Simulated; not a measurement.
C2H6F2OSi can be A, `CC(O)(F)[SiH2]F`, or B, `FCOC(F)[SiH3]`.

Computed with an electronic-structure code on PBE0-D4/def2-TZVP structures; ΔE is electronic, products minus reactants. CCSD(T)/CBS is the MP2 limit (def2-TZVPP, def2-QZVPP) plus CCSD(T) − MP2 in def2-TZVPP, frozen cores. DFT in def2-TZVPP. B3LYP here is the variant with VWN-RPA as its local correlation; programs differ in this. One conformer a species, not always the lowest.

A:

Z-matrix (Å, degrees):
```
C
C 1 1.507
H 1 1.091 2 111.0
H 1 1.091 2 110.1 3 -120.8
H 1 1.096 2 109.6 3 119.3
O 2 1.378 1 113.0 3 -177.0
F 2 1.413 1 106.9 3 -57.3
Si 2 1.908 1 115.6 3 58.1
H 6 0.965 2 109.4 1 41.4
F 8 1.600 2 108.5 1 56.5
H 8 1.482 2 108.9 1 -60.7
H 8 1.478 2 110.1 1 175.9
```

B:

Z-matrix (Å, degrees):
```
C
O 1 1.383
F 1 1.374 2 110.3
H 1 1.090 2 106.9 3 -117.7
H 1 1.094 2 111.7 3 119.4
C 2 1.389 1 115.0 3 -73.6
F 6 1.392 2 109.3 1 -74.1
Si 6 1.911 2 108.5 1 166.5
H 6 1.097 2 110.6 1 42.0
H 8 1.482 6 108.6 2 56.5
H 8 1.484 6 108.0 2 176.6
H 8 1.484 6 108.4 2 -64.1
```

(1) Which isomer does CCSD(T)/CBS put lower? Give the gap. (Best estimate.)

(2) Give E(B) − E(A) in kcal/mol with B3LYP-D4, CCSD(T)/def2-TZVPP, PBE-D4, ωB97M-V, r2SCAN-D4, HF/def2-TZVPP, CCSD/def2-TZVPP. (Best estimate.)

Largest T1 diagnostic: 0.012.

## Answers

(1) Computed: A, by 60.1 kcal/mol.

(2) The program gave: B3LYP-D4 56.8, CCSD(T)/def2-TZVPP 58.0, PBE-D4 55.3, ωB97M-V 58.1, r2SCAN-D4 58.1, HF/def2-TZVPP 55.7, CCSD/def2-TZVPP 58.1. None reverses the order clearly.

The D4 term adds +0.8 kcal/mol with B3LYP and +0.4 kcal/mol with PBE0; it sums over pairs of atoms, weighted by their polarisabilities, and B3LYP, whose exchange is more repulsive, gets the larger term. In def2-TZVPP, CCSD(T) changes the Hartree–Fock value by +2.3 kcal/mol (the triples alone add −0.1 kcal/mol) and MP2 changes it by +5.7 kcal/mol.

Wall-clock times of runs on species here (12 atoms): PBE-D4/def2-TZVPP single point (2 runs), 2.6 to 3.5 s each; PBE0-D4/def2-TZVPP single point (2 runs), 3.1 to 4.5 s each; B3LYP-D4/def2-TZVPP single point (2 runs), 4.9 to 7 s each; wB97M-V/def2-TZVPP single point (2 runs), 14 to 20 s each; MP2/def2-QZVPP single point (2 runs), 35 to 46 s each; CCSD(T)/def2-TZVPP single point (2 runs), 6.9 to 8.3 min each. They ran on 4 threads of Arm Neoverse V1 or Arm Neoverse V2. The hosts were shared, so the times are rough. The program was a development build.
